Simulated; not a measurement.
Someone proposes this structure and relaxes it. [LaCl3]+ (intended: bonds La1–Cl2, La1–Cl3, La1–Cl4), bond La1-Cl2 stretched by 0.9 A.

```xyz
4

La     0.1916     0.1150     0.0259
Cl    -2.7800    -1.6687    -0.3758
Cl     0.3395     2.5776    -0.7595
Cl     2.2488    -1.0240     1.1093
```
Charge +1, spin multiplicity 2.

Question: What does the optimisation end at, by PBE0/def2-TZVP with def2 ECPs, unrestricted as run?

Answer: After 12 energy evaluations the energy has fallen by 5.30 kcal/mol and the intended bonds are there. The end point (C2v): not proven a minimum (small imaginary modes left: 20i cm⁻¹).

Final geometry:
```xyz
4

La     0.0685     0.0411     0.0093
Cl    -2.2381    -1.3434    -0.3026
Cl     0.1205     2.4700    -0.7972
Cl     2.0490    -1.1678     1.0903
```

Another start of this set ends 16.8 kcal/mol lower at this level (same bonds; that end against this one: Cl–La 2.50/2.68 against 2.56/2.71 Å; sorted bond angles differing by up to 59°, perhaps another electronic state; Cs). At the end point <S²> = 0.76. Spin–orbit coupling is left out, which matters for heavy atoms. The multiplicity was held at 2; other spin states were not compared, and one may lie lower. Bonds are judged by distance (1.2 times the sum of covalent radii, 1.32 for bridging hydrogen, 1.5 where pieces are held stiffly; atoms across a flat four-ring of two O, N, S or halogen bridges, and doubly bridged s-block atoms, are not joined).
